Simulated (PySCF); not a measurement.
# Does the structure fit the spectrum?

A compound C$_{7}$H$_{10}$NOP gives the data below (simulated from a calculation) and was assigned the structure `CCn1cpc(C(C)=O)c1`.

$^{13}$C{$^{1}$H} NMR (computed): δ 152.4 (CH), 148.7 (C), 134.4 (CH), 119.1 (CH), 25.9 (CH), 21.6 (CH2), 16.3 (CH3).

$^{1}$H NMR (600 MHz, computed): δ 7.95 (m, 1H), 7.76 (m, 1H), 6.86 (m, 1H), 1.90 (m, 1H), 1.86 (m, 1H), 1.42 (m, 3H), 1.08 (m, 1H), -1.69 (br s, 1H).

PySCF 2.14 calculation with geometry: GFN2-xTB and shielding tensors at PBE0/pcSseg-1 (GIAO); one conformer, non-relativistic, averaged over atoms made equivalent by symmetry, fast rotation or ring inversion, gas phase.

Shifts are taken against calculated references (same method and geometry level): $^{1}$H (31.72 ppm), $^{13}$C (186.93 ppm) vs TMS.

Q: Compare with the shifts computed for the proposed structure, pairing carbons in order of shift.

A: Atom-mapped SMILES (the numbers label the heavy atoms): `[CH3:1][CH2:2][n:3]1[cH:4][p:5][c:6]([C:7]([CH3:8])=[O:9])[cH:10]1`. Hydrogens are named by the atom that carries them.

```
atom  computed for proposal  given list  difference
  C7                  197.2       152.4       +44.8
  C4                  159.0       148.7       +10.3
  C6                  154.1       134.4       +19.7
 C10                  138.7       119.1       +19.6
  C2                   51.0        25.9       +25.1
  C8                   31.5        21.6        +9.9
  C1                   21.5        16.3        +5.2
```

The rms difference is 22.8 ppm and the largest +44.8 ppm at C7 (ketone carbonyl carbon). The carbon types in order of shift don't match either: C, CH, C, CH, CH2, CH3, CH3 for the proposal against CH, C, CH, CH, CH, CH2, CH3 in the data. The proposal doesn't fit.

Q: Which isomer fits?

A: SMILES C[C@@H]1C[P@]1(=N)c1ccco1.

1. δC 152.4: aromatic CH next to the ring oxygen.
2. δC 148.7: substituted aromatic carbon next to the ring oxygen.
3. δC 134.4, 119.1: aromatic CH.
4. δH 7.76: hydrogen on an aromatic CH next to the ring oxygen; ring-current deshielding.

Other isomers checked: C=Cc1oc(N(C)C)cp1 (rms 34.5 ppm).

The data come from this structure; uniqueness wasn't tested.

Exchangeable OH/NH protons stand at their gas-phase positions; hydrogen bonding in a real sample shifts them, mostly to higher δ. Splittings by $^{31}$P in the carbon and heteronuclear signals aren't shown, as no couplings were computed. Shifts are as computed. Against solution values, carbons near 30 ppm lie about +3 ppm off and those near 130 ppm about +5 ppm. Of 1211 compounds with measured shifts, 218 miss one by over three times the rms of a fit or turn the order of signals round; such compounds aren't used in these exercises. No couplings were computed; multiplicities are counted from neighbouring protons, with m where these are inequivalent, close in shift, in a saturated or five-membered ring or joined by F or P, and br s for small geminal =CH2 splittings.

Timing: 3 timed runs behind this (PBE0/pcSseg-1 NMR shielding; inputs of 20 atoms) took 50 to 74 s of wall time each, on one thread of Arm Neoverse N1 or Arm Neoverse V2 (where recorded). Some hosts were shared, so the times are rough.
